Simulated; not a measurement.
Values are calculated unless marked as measured or tabulated.
Rn XVII, configuration [Xe] 4f14 5d2.

Level of theory: scalar-relativistic Kohn-Sham, r2SCAN, spin-polarised, spherical densities, finite nucleus; open shells are filled with parallel spins first (spin-orbit coupling, left out, can overturn this in heavy ions); meta-GGA in the generalised Kohn-Sham scheme; Fermi nuclear charge, rms radius 5.6915 fm (a radial shooting solver on a logarithmic mesh with Libxc functionals).

Energy parts (hartree):
total: -23466.3300
kinetic: 26903.7185
electron-nucleus: -58028.6374
Hartree: 8066.4927
exchange-correlation: -407.9037

Orbitals (lengths in bohr, moments of r in powers of bohr):
1s up: occ. 1; eigenvalue (hartree) -3638.128; <r^4> 2.787e-07
1s down: occ. 1; eigenvalue (hartree) -3638.129; <r^4> 2.787e-07
2s up: occ. 1; eigenvalue (hartree) -673.6034; <r^4> 0.00003935
2s down: occ. 1; eigenvalue (hartree) -673.5802; <r^4> 0.00003935
2p up: occ. 3; eigenvalue (hartree) -573.1089; <r^4> 0.00003378
2p down: occ. 3; eigenvalue (hartree) -573.0901; <r^4> 0.00003378
3s up: occ. 1; eigenvalue (hartree) -174.6095; <r^4> 0.001395
3s down: occ. 1; eigenvalue (hartree) -174.6053; <r^4> 0.001394
3p up: occ. 3; eigenvalue (hartree) -146.0735; <r^4> 0.001595
3p down: occ. 3; eigenvalue (hartree) -146.0676; <r^4> 0.001595
3d up: occ. 5; eigenvalue (hartree) -118.6603; <r^4> 0.001227
3d down: occ. 5; eigenvalue (hartree) -118.6457; <r^4> 0.001227
4s up: occ. 1; eigenvalue (hartree) -50.76289; <r^4> 0.02920
4s down: occ. 1; eigenvalue (hartree) -50.74519; <r^4> 0.02921
4p up: occ. 3; eigenvalue (hartree) -41.35799; <r^4> 0.03935
4p down: occ. 3; eigenvalue (hartree) -41.34274; <r^4> 0.03933
4d up: occ. 5; eigenvalue (hartree) -30.96862; <r^4> 0.05066
4d down: occ. 5; eigenvalue (hartree) -30.94896; <r^4> 0.05053
4f up: occ. 7; eigenvalue (hartree) -19.66216; <r^4> 0.06500
4f down: occ. 7; eigenvalue (hartree) -19.63750; <r^4> 0.06433
5s up: occ. 1; eigenvalue (hartree) -18.57339; <r^4> 0.5150
5s down: occ. 1; eigenvalue (hartree) -18.46767; <r^4> 0.5099
5p up: occ. 3; eigenvalue (hartree) -15.59837; <r^4> 0.7559
5p down: occ. 3; eigenvalue (hartree) -15.47053; <r^4> 0.7483
5d up: occ. 2; eigenvalue (hartree) -12.08748; <r^4> 1.242
5d down: occ. 0; eigenvalue (hartree) -11.93465; <r^4> 1.228

The highest occupied level is 5d up at -328.92 eV. The density falls to 0.001 e/bohr^3 at r = 1.94 bohr. For comparison, the ionisation energy in NIST's Atomic Spectra Database is 342 eV (theoretical). In exact Kohn-Sham theory the highest level is minus the ionisation energy, but local and semilocal functionals leave it too shallow, through self-interaction and a potential that decays too fast; potentials with the right tail come closer.

Time and hardware: the run behind this took 0.23 s on one thread (processor not recorded).
